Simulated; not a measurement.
[FeCp(C6H5CCH)]+ (C13H11Fe⁺). The state is a singlet with charge 1. Geometry r2SCAN-D4/def2-SVP.

```xyz
25

Fe   -0.398    0.139    0.058
C    -1.677    1.732    0.278
C    -0.888    1.884   -0.905
C     0.489    1.893   -0.519
C     0.551    1.746    0.901
C    -0.788    1.647    1.394
H    -2.765    1.666    0.318
H    -1.268    1.953   -1.925
H     1.346    1.959   -1.192
H     1.463    1.686    1.498
H    -1.079    1.505    2.436
C     1.108   -1.282   -0.252
C     2.513   -1.106   -0.391
C     3.716   -0.980   -0.514
C     0.518   -1.445    1.043
C    -0.887   -1.538    1.185
C    -1.729   -1.460    0.047
C    -1.157   -1.298   -1.241
C     0.246   -1.203   -1.392
H     4.783   -0.881   -0.623
H     1.162   -1.422    1.925
H    -1.325   -1.588    2.185
H    -2.814   -1.452    0.168
H    -1.803   -1.160   -2.111
H     0.683   -0.995   -2.372
```

The 6-31G sets use Cartesian d functions. B3LYP takes the VWN-RPA correlation. Single mean-field runs in def2-TZVP are fitted with def2-universal-jkfit. The restricted singlet is unstable towards broken spin symmetry in Hartree–Fock (as tested in another run); at HF/STO-3G, PBE-D4/def2-TZVP, r2SCAN-D4/def2-TZVP, B3LYP-D4/6-31G and others this wasn't settled.

**Question.** Estimate the orbital energies around the gap (eV) with HF/STO-3G, PBE-D4/def2-TZVP, r2SCAN-D4/def2-TZVP, B3LYP-D4/6-31G, PBE0-D4/def2-TZVP.

**Answer.** 
| orbital | HF/STO-3G | PBE-D4/def2-TZVP | r2SCAN-D4/def2-TZVP | B3LYP-D4/6-31G | PBE0-D4/def2-TZVP |
| --- | --- | --- | --- | --- | --- |
| HOMO−9 | -17.44 | -13.16 | -13.51 | -14.59 | -14.75 |
| HOMO−8 | -16.33 | -12.63 | -12.90 | -13.62 | -13.90 |
| HOMO−7 | -15.63 | -12.18 | -12.40 | -13.08 | -13.33 |
| HOMO−6 | -15.06 | -11.37 | -11.47 | -12.06 | -12.26 |
| HOMO−5 | -13.40 | -11.27 | -11.38 | -11.94 | -12.13 |
| HOMO−4 | -13.05 | -10.70 | -10.93 | -11.67 | -12.00 |
| HOMO−3 | -12.62 | -10.58 | -10.77 | -11.64 | -12.00 |
| HOMO−2 | -12.57 | -9.92 | -10.11 | -11.43 | -11.76 |
| HOMO−1 | -11.23 | -9.81 | -10.06 | -11.03 | -11.39 |
| HOMO | -10.81 | -9.71 | -9.95 | -10.84 | -11.18 |
| LUMO | 0.22 | -6.77 | -6.56 | -5.58 | -5.43 |
| LUMO+1 | 0.77 | -6.71 | -6.49 | -5.46 | -5.23 |
| LUMO+2 | 4.61 | -5.98 | -5.85 | -5.12 | -5.07 |
| LUMO+3 | 4.67 | -5.58 | -5.44 | -4.72 | -4.73 |
| LUMO+4 | 5.13 | -4.04 | -3.73 | -2.84 | -2.97 |
| LUMO+5 | 5.82 | -3.96 | -3.64 | -2.78 | -2.92 |

Time and hardware: 5 timed runs behind this (inputs of 25 atoms) needed 9.5 to 13 s of wall time each (median 10 s), on one NVIDIA H100 GPU, with 2 threads of AMD EPYC 7R13. Among them: r2SCAN-D4/def2-TZVP single point, 9.5 s; B3LYP-D4/6-31G single point, 10 s; PBE-D4/def2-TZVP single point, 12 s; PBE0-D4/def2-TZVP single point, 13 s. Launch command: `dft run in.yaml --threads 2 --pin off --events-out ev --progress --plain --max-ram 32768MiB --backend cuda --devices 0, --max-vram 18GiB`. Each time covers all that its run computed. The hosts and some GPUs were shared, so the times are rough. The program was a development build.
